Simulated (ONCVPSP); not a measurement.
Building the ONCV potential for thorium (PBEsol, fully relativistic).

```
Element                 : thorium
Generator               : ONCVPSP 4.0.1
Type                    : optimised norm-conserving Vanderbilt (ONCV)
Functional              : PBEsol
Relativity              : fully relativistic
Frozen core             : [Xe] 4f14 5d10
Valence charge          : 12
Reference configuration : 6s2 6p6 6d2 7s1.5 7p0.5
Partial waves           : 6s+7s: rc 2.65 bohr, ncon 4, nbas 7, qcut 5.5 1/bohr, 2 projectors; 6p+7p: rc 2.90 bohr, ncon 3, nbas 6, qcut 5.2 1/bohr, 2 projectors; 6d: rc 4.00 bohr, ncon 4, nbas 8, qcut 4.7 1/bohr, 3 projectors, debl 2.2 Ha; f scattering state at 0.21 Ha: rc 3.75 bohr, ncon 3, nbas 7, qcut 2.8 1/bohr, 1 projector
Local potential         : polynomial inside 2.60 bohr (lpopt 5, dvloc0 1 Ha)
Core correction         : Teter function, fcfact 2, rcfact 1.3
```

Open shells are filled in proportion to 2j + 1.

In the f channel the program set the typed energies aside and used -0.149 Ha (j = l + 1/2; the other j can differ).

All-electron outer shells of the reference configuration (PBEsol, scalar-relativistic, ld1.x):

```tsv
shell	level (eV)	outermost node (bohr)	outermost maximum (bohr)
5d	-91.55	0.44	0.83
6s	-46.64	0.81	1.40
6p	-24.02	0.93	1.67
7s	-4.87	1.82	3.49
6d	-3.63	1.12	2.40
7p	-1.56	2.26	4.83
```

**Question.** Does the generator finish with these settings?

**Answer.** Yes, a potential is produced and its reference levels are reproduced.

**Question.** Estimate the cutoffs (Ha) at which the residual kinetic energy of the hardest occupied pseudo-wave falls to 1 and 0.1 mHa per electron.

**Answer.** 8.9 Ha and 11 Ha.

**Question.** Does the potential have ghost states?

**Answer.** No bound ghost flagged but for a GHOST(-) flag that falls on a real empty level of the atom; no localised positive-energy state flagged.

**Question.** Tests: 6s2 6p6 6d2 7s2 7p0; 6s2 6p6 6d2 7s1 7p0; 6s2 6p6 6d2 7s0 7p0; 6s2 6p6 6d2 7s0 7p2. Which has the largest error in its energy relative to the reference configuration, and how large is it?

**Answer.** 6s2 6p6 6d2 7s0 7p0, with -5.2 meV (all-electron minus pseudo) on +17.53 eV.

The ONCVPSP run behind this took 9.7 s of wall time on one thread (processor not recorded).
